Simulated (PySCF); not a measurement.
Isomers of C4H12N2Si2, mass 144.054 u with the commonest isotopes. Computed with PBE0/pcSseg-1 in PySCF (dipole) on a GFN2-xTB geometry, gas phase. One conformer each, none proved a minimum here; rigid rotors.

Problem. Order these by rotational constant B, smallest first.
A. `[CH2:1]=[CH:2][N:3]1[SiH2:4][CH2:5][NH:6][Si@H:7]1[CH3:8]` with C1–C2–N3–Si4 -1°, C2–N3–Si4–C5 -178°, N3–Si4–C5–N6 -14°, Si4–C5–N6–Si7 25°, C5–N6–Si7–C8 -142°
B. `[N:1]#[C:2][SiH2:3][CH2:4][NH:5][CH2:6][CH2:7][SiH3:8]` with C2–Si3–C4–N5 73°, Si3–C4–N5–C6 -63°, C4–N5–C6–C7 -179°, N5–C6–C7–Si8 176°
C. `[CH3:1][N:2]([SiH3:3])[CH2:4][SiH2:5][CH2:6][C:7]#[N:8]` with C1–N2–C4–Si5 64°, N2–C4–Si5–C6 160°, C4–Si5–C6–C7 179°
D. `[CH3:1][C@@:2]([SiH3:3])([CH2:4][C:5]#[N:6])[SiH2:7][NH2:8]` with C1–C2–C4–C5 -59°, C1–C2–Si7–N8 -62°, C2–Si7–N8–H -169° and 55°
E. `[CH2:1]=[N:2][Si@@:3]1([CH2:4][SiH3:5])[CH2:6][CH2:7][NH:8]1` with C1–N2–Si3–C4 3°, N2–Si3–C4–Si5 -74°
F. `[CH3:1][Si:2]([CH3:3])([CH2:4][C:5]#[N:6])[SiH2:7][NH2:8]` with C1–Si2–C4–C5 69°, C1–Si2–Si7–N8 -117°, Si2–Si7–N8–H -175° and 47°
G. `[N:1]#[C:2][SiH2:3][SiH2:4][CH2:5][CH2:6][CH2:7][NH2:8]` with C2–Si3–Si4–C5 65°, Si3–Si4–C5–C6 -62°, Si4–C5–C6–C7 178°, C5–C6–C7–N8 173°, C6–C7–N8–H 179° and 59°
H. `CC1=NN([SiH3])C[C@@H]1[SiH3]`

Solution. C (493.4 MHz), B (658.7 MHz), G (774.5 MHz), H (887.2 MHz), D (1010 MHz), E (1057 MHz), F (1238 MHz), A (1420 MHz).

Problem. Order these by out-of-plane moment Σ m c² = (Ia + Ib − Ic)/2, largest first.
A. `[CH3:1][Si:2]([CH3:3])([CH2:4][C:5]#[N:6])[SiH2:7][NH2:8]` with C1–Si2–C4–C5 69°, C1–Si2–Si7–N8 -117°, Si2–Si7–N8–H -175° and 47°
B. `[CH3:1][C@@:2]([SiH3:3])([CH2:4][C:5]#[N:6])[SiH2:7][NH2:8]` with C1–C2–C4–C5 -59°, C1–C2–Si7–N8 -62°, C2–Si7–N8–H -169° and 55°
C. `[CH2:1]=[CH:2][N:3]1[SiH2:4][CH2:5][NH:6][Si@H:7]1[CH3:8]` with C1–C2–N3–Si4 -1°, C2–N3–Si4–C5 -178°, N3–Si4–C5–N6 -14°, Si4–C5–N6–Si7 25°, C5–N6–Si7–C8 -142°
D. `[N:1]#[C:2][SiH2:3][SiH2:4][CH2:5][CH2:6][CH2:7][NH2:8]` with C2–Si3–Si4–C5 65°, Si3–Si4–C5–C6 -62°, Si4–C5–C6–C7 178°, C5–C6–C7–N8 173°, C6–C7–N8–H 179° and 59°
E. `[CH3:1][N:2]([SiH3:3])[CH2:4][SiH2:5][CH2:6][C:7]#[N:8]` with C1–N2–C4–Si5 64°, N2–C4–Si5–C6 160°, C4–Si5–C6–C7 179°
F. `[N:1]#[C:2][SiH2:3][CH2:4][NH:5][CH2:6][CH2:7][SiH3:8]` with C2–Si3–C4–N5 73°, Si3–C4–N5–C6 -63°, C4–N5–C6–C7 -179°, N5–C6–C7–Si8 176°
G. `[CH2:1]=[N:2][Si@@:3]1([CH2:4][SiH3:5])[CH2:6][CH2:7][NH:8]1` with C1–N2–Si3–C4 3°, N2–Si3–C4–Si5 -74°

Solution. A (89.79 u·Å²), B (66.72 u·Å²), G (59.57 u·Å²), D (31.14 u·Å²), E (28.16 u·Å²), F (24.22 u·Å²), C (23.65 u·Å²).

Problem. Order these by radius of gyration √(Σ m r²/M), smallest first.
A. `CC1=NN([SiH3])C[C@@H]1[SiH3]`
B. `[CH3:1][N:2]([SiH3:3])[CH2:4][SiH2:5][CH2:6][C:7]#[N:8]` with C1–N2–C4–Si5 64°, N2–C4–Si5–C6 160°, C4–Si5–C6–C7 179°
C. `[CH2:1]=[CH:2][N:3]1[SiH2:4][CH2:5][NH:6][Si@H:7]1[CH3:8]` with C1–C2–N3–Si4 -1°, C2–N3–Si4–C5 -178°, N3–Si4–C5–N6 -14°, Si4–C5–N6–Si7 25°, C5–N6–Si7–C8 -142°
D. `[N:1]#[C:2][SiH2:3][SiH2:4][CH2:5][CH2:6][CH2:7][NH2:8]` with C2–Si3–Si4–C5 65°, Si3–Si4–C5–C6 -62°, Si4–C5–C6–C7 178°, C5–C6–C7–N8 173°, C6–C7–N8–H 179° and 59°
E. `[CH3:1][C@@:2]([SiH3:3])([CH2:4][C:5]#[N:6])[SiH2:7][NH2:8]` with C1–C2–C4–C5 -59°, C1–C2–Si7–N8 -62°, C2–Si7–N8–H -169° and 55°
F. `[N:1]#[C:2][SiH2:3][CH2:4][NH:5][CH2:6][CH2:7][SiH3:8]` with C2–Si3–C4–N5 73°, Si3–C4–N5–C6 -63°, C4–N5–C6–C7 -179°, N5–C6–C7–Si8 176°

Solution. C (2.065 Å), E (2.203 Å), A (2.275 Å), D (2.550 Å), F (2.634 Å), B (2.786 Å).

```tsv
SMILES	point group	Ia (u·Å²)	Ib (u·Å²)	Ic (u·Å²)	κ	μa (D)	μb (D)	μc (D)
C[C@@]([SiH3])(CC#N)[SiH2]N	C1	265.77	500.24	632.58	-0.62	4.73	0.04	0.41
C[Si](C)(CC#N)[SiH2]N	C1	368.36	408.31	597.08	0.49	3.03	0.49	1.12
N#C[SiH2][SiH2]CCCN	C1	315.10	652.52	905.34	-0.59	0.07	3.45	2.23
C=N[Si@@]1(C[SiH3])CCN1	C1	267.51	478.10	626.47	-0.54	0.90	0.45	0.48
C=CN1[SiH2]CN[Si@H]1C	C1	282.31	355.87	590.88	0.21	1.90	0.57	0.05
CN([SiH3])C[SiH2]CC#N	C1	121.63	1024.28	1089.58	-0.98	4.01	0.64	1.90
N#C[SiH2]CNCC[SiH3]	C1	256.28	767.21	975.05	-0.81	1.01	3.58	1.11
CC1=NN([SiH3])C[C@@H]1[SiH3]	C1	207.46	569.65	714.42	-0.79	1.27	0.95	1.05
```

Timing: 8 timed runs behind this (PBE0/pcSseg-1 NMR shielding; inputs of 20 atoms) took 31 s to 2.4 min of wall time each (median 76 s), on one thread of various Arm Neoverse and Intel Xeon processors. The hosts were shared with other jobs.
